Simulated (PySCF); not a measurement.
MoF₃H₃, SMILES [F][MoH3]([F])[F], multiplicity 1.

Geometry: B3LYP-D3(BJ)/def2-SVP. The multiplicity is an assumed one; no other spin state was optimised. The structure was generated by enumeration; whether it is a known compound was not checked. The def2 effective core potentials stand for the cores of Mo; spin–orbit coupling is left out.

Two levels are set side by side: PBE/def2-TZVPD (PySCF) and HF/def2-TZVPD (PySCF). Same geometry, gas phase. Differences are taken from unrounded values.

```csv
quantity,PBE
orbital gap (eV),3.39
highest occupied level (eV),-7.37
lowest empty level (eV),-3.99
dipole moment (D),0.55
mean polarisability (bohr³),48.1
```

Problem. These are the PBE values. What does HF give? (Estimate from the structure and the level; the computed values follow.)

Solution. 
```tsv
quantity	HF	PBE minus HF
orbital gap (eV)	13.27	-9.89
highest occupied level (eV)	-12.65	5.27
lowest empty level (eV)	0.63	-4.62
dipole moment (D)	0.25	0.30
mean polarisability (bohr³)	40.7	7.3
```

PBE's occupied levels lie high since its potential decays too fast outside the molecule; exact exchange lowers them and widens the gap. HF's lowest empty level lies above zero, so it is unbound and its value, and with it the gap, depends on the diffuse functions of the basis. PBE's more diffuse valence density responds more strongly to a field. The dipole moments are magnitudes: the dipole points in opposite directions at the two levels, so the two differ by more than their magnitudes suggest. Differences between two approximate levels are no errors against the true value.

Rough cost on one machine, each run with all the roots and properties that it gave: HF against PBE about 1/2.
